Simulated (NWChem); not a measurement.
|  | SMILES | formula | geometry optimised at |
|---|---|---|---|
| A | [O+]#[C-]->[Ag][F] | CAgFO | PBE0/def2-SVP |
| B | [O+]#[C-]->[AgH] | CHAgO | PBE0/def2-SVP |
| C | [Cl][Ag]<-[C-]#[O+] | CAgClO | PBE0/def2-SVP |
| D | [O+]#[C-]->[Ag][Br] | CAgBrO | PBE0/def2-SVP |

Rank by static isotropic polarisability, lowest first, as NWChem gives it at PBE0/def2-SVPD; def2 core potentials past Kr.

A (40.4 bohr³), B (48.3 bohr³), C (58.3 bohr³), D (68.5 bohr³)
